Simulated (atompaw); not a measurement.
Pseudopotential generation for zinc (Zn): PAW (atompaw), LDA (PW92), scalar-relativistic.

The input file (atompaw 4.2.0.5):

```
Zn 30
LDA-PW scalarrelativistic loggrid 1500 logderivrange -11 5 401
4 4 3 0 0 0
4 1 0
0 0 0
c
c
v
v
c
v
v
v
2
1.60 1.45 1.20 1.05
n
n
y
1.55
n
custom polynom2 7 10 vanderbiltortho sinc
bessel
1.20
1.60
1.10
1.10
1.60
1.60
PWSCFOUT
UPFDX 0.0125d0 UPFXMIN -7.d0 UPFZMESH 30.d0
END
```

Command:

```bash
atompaw < Zn.input > Zn.log
```

The program printed (summary file):

```
Completed calculations for Zn (AE)

 Exchange-correlation type: LDA, Perdew-Wang correlation

 Radial integration grid is logarithmic
 r0 =   2.7940573E-04 h =   8.3821719E-03   n =      1500 rmax =   8.0000000E+01

 Scalar relativistic calculation

 AEatom converged in  43 iterations
   nz     =  30.00
   delta  =       9.813099104387E-17

 All Electron Orbital energies:
  n  l      occupancy      energy
  1  0      2.0000000E+00 -6.9876692E+02
  2  0      2.0000000E+00 -8.4977106E+01
  3  0      2.0000000E+00 -9.4539161E+00
  4  0      2.0000000E+00 -4.5712731E-01
  2  1      6.0000000E+00 -7.3752392E+01
  3  1      6.0000000E+00 -6.1197489E+00
  4  1      0.0000000E+00 -9.0376044E-02
  3  2      1.0000000E+01 -7.6619567E-01

 Total energy
   Total                    :    -3586.64042593227623

 ---
 Completed calculations for Zn (SC)

 Exchange-correlation type: LDA, Perdew-Wang correlation

 Radial integration grid is logarithmic
 r0 =   2.7940573E-04 h =   8.3821719E-03   n =      1500 rmax =   8.0000000E+01

 Scalar relativistic calculation

 SCatom converged in   1 iterations
   nz     =  30.00
   delta  =       7.640050934419E-17

 Valence Electron Orbital energies:
  n  l      occupancy      energy
   3  0      2.0000000E+00 -9.4539161E+00
   4  0      2.0000000E+00 -4.5712731E-01
   3  1      6.0000000E+00 -6.1197489E+00
   4  1      0.0000000E+00 -9.0376044E-02
   3  2      1.0000000E+01 -7.6619567E-01

 Total energy
   Total                    :    -3586.64042592998339
   Valence                  :     -544.40803313956690

 PAW parameters:
       lmax =            2
         rc =    1.6092438276243568
        irc =         1034
   rc_shape =    1.4552241739300231
    rc_vloc =    1.2000091477965622
    rc_core =    1.0581958241595326
   Vloc: truncated form - Vps(r)=A.sin(qr)/r for r<rc
   Projector type: improved polynomial pseudization + Vanderbilt ortho.
   Sinc^2 compensation charge shape zeroed at   1.4552E+00

 Number of basis functions     6
 No.   n  nodes  l      Energy         Cp coeff         Occ
  1    3    2    0   -0.9453916E+01 -0.5014577E+00  0.2000000E+01
  2    4    3    0   -0.4571273E+00  0.7604634E+01  0.2000000E+01
  3    3    1    1   -0.6119749E+01 -0.1553736E+01  0.6000000E+01
  4    4    2    1   -0.9037604E-01  0.6507833E+03  0.0000000E+00
  5    3    0    2   -0.7661957E+00  0.9314275E+01  0.1000000E+02
  6  999    1    2    0.1550000E+01 -0.1060421E+02  0.0000000E+00

 Eigenvalues of overlap operator (in the basis of projectors):
    1        1.28710692E+00
    2        2.88627633E+00
    3        3.49822230E+00
    4        4.27415508E+01
    5        1.28785745E+03
    6        4.15103383E+04

 Orbital leakage outside PAW augmentation regions
   orb  is_core?  %out_of_sphere
   1 0    T          -0.00
   2 0    T           0.00
   3 0    F           0.42
   4 0    F          85.40
   2 1    T           0.00
   3 1    F           1.06
   4 1    F          96.31
   3 2    F          10.10

 Summary of PAW energies
   Total valence energy     :   -544.40813128201069
   Smooth energy            :     46.62370699804796
   One center               :   -591.03183828005865
   Smooth kinetic           :     38.61060094425284
   Vloc energy              :      2.35791879564861
   Smooth exch-corr         :     -9.08393975050024
   One-center xc            :   -128.44810271857204
```

The run took about 7 s on one core of a shared server CPU.
